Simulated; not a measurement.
Isolated molecules relaxed with PBE0-D4/def2-TZVP; ΔE leaves out vibrations. CCSD(T)/CBS adds triple-zeta CCSD(T) − MP2 to the extrapolated MP2 energy (def2 sets, frozen cores). This one scheme is used for every species. DFT in def2-TZVPP. B3LYP here is the variant with VWN-RPA as its local correlation; programs differ in this. One conformer a species, not always the lowest.

`O=CO[SiH2]F` + `CN[SiH](O)O` → `CN([SiH2]F)[SiH](O)O` + `O=CO`  (ligand exchange at the Si–O bond)

```json
{"level": "PBE-D4", "ΔE (kJ/mol)": "9.8", "difference from CCSD(T)/CBS": "-9.8"}
{"level": "B3LYP-D4", "ΔE (kJ/mol)": "17.8", "difference from CCSD(T)/CBS": "-1.8"}
{"level": "B2PLYP", "ΔE (kJ/mol)": "23.5", "difference from CCSD(T)/CBS": "3.9"}
{"level": "PBE", "ΔE (kJ/mol)": "15.5", "difference from CCSD(T)/CBS": "-4.1"}
{"level": "r2SCAN", "ΔE (kJ/mol)": "18.1", "difference from CCSD(T)/CBS": "-1.5"}
{"level": "HF/def2-TZVPP", "ΔE (kJ/mol)": "37.7", "difference from CCSD(T)/CBS": "18.1"}
{"level": "MP2/def2-TZVPP", "ΔE (kJ/mol)": "17.1", "difference from CCSD(T)/CBS": "-2.5"}
{"level": "CCSD(T)/def2-TZVPP", "ΔE (kJ/mol)": "18.1", "difference from CCSD(T)/CBS": "-1.5"}
{"level": "HF/def2-QZVPP", "ΔE (kJ/mol)": "39.0", "difference from CCSD(T)/CBS": "19.4"}
{"level": "SCS-MP2/def2-QZVPP", "ΔE (kJ/mol)": "22.9", "difference from CCSD(T)/CBS": "3.3"}
{"level": "CCSD(T)/CBS", "ΔE (kJ/mol)": "19.6", "difference from CCSD(T)/CBS": "0"}
```

Largest T1 diagnostic among the species: 0.016.

The D4 term adds −9.0 kJ/mol with B3LYP and −5.1 kJ/mol with PBE0; it sums over pairs of atoms, weighted by their polarisabilities, and B3LYP, whose exchange is more repulsive, gets the larger term. In def2-TZVPP, CCSD(T) changes the Hartree–Fock value by −19.6 kJ/mol (the triples alone add −3.3 kJ/mol) and MP2 changes it by −20.5 kJ/mol.

CCSD(T)/CBS has its own doubt, a few kJ/mol and more with outer-core shells, so smaller differences from it don't rank the levels.

Wall-clock times of runs on species here (5 to 15 atoms): PBE-D4/def2-TZVPP single point (4 runs), 1.4 to 9.5 s each on 2 to 4 threads, plus one NVIDIA H100 GPU for one of the runs; B3LYP-D4/def2-TZVPP single point (4 runs), 2 to 12 s each on 2 to 4 threads, plus one NVIDIA H100 GPU for one of the runs; CCSD(T)/def2-TZVPP single point (4 runs), 11 s to 3.7 min each on 2 to 4 threads, plus one NVIDIA H100 GPU for one of the runs; CCSD(T)/def2-QZVPP single point, 8 min on 2 threads. They ran on various AMD EPYC and Arm Neoverse processors. The hosts and some GPUs were shared, and the program was a development build.
